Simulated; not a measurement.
Results at the PBE0-D4/def2-TZVP geometry: ideal-gas entropy at 298 K and 1 bar (rigid rotor, harmonic PBE0-D4/def2-TZVP) 293 J/(mol·K); HOMO energy (B3LYP/def2-TZVPP) -8.04 eV; HOMO–LUMO gap (PBE0/def2-TZVPP) 8.84 eV.

Which molecule gave them?
A. `C=NB(F)F`
B. `C[SiH2][Se][SiH]([GaH2])[TeH]`
C. `FB1NC1F`
D. `BC[N](B)[AlH2]`

C. The others give `BC[N](B)[AlH2]`: 357, -7.72, 6.28; `C[SiH2][Se][SiH]([GaH2])[TeH]`: 497, -6.46, 5.33; `C=NB(F)F`: 305, -7.75, 6.58.

B3LYP here is the variant with VWN-RPA as its local correlation; programs differ in this.

Wall times of runs on species here: PBE0-D4/def2-TZVP vibrational analysis (4 runs), 74 s to 3 min each. They ran on 2 to 4 threads of various AMD EPYC and Arm Neoverse processors (where recorded), plus one NVIDIA H100 GPU for one of the runs. Some shared hosts and GPUs; development build.
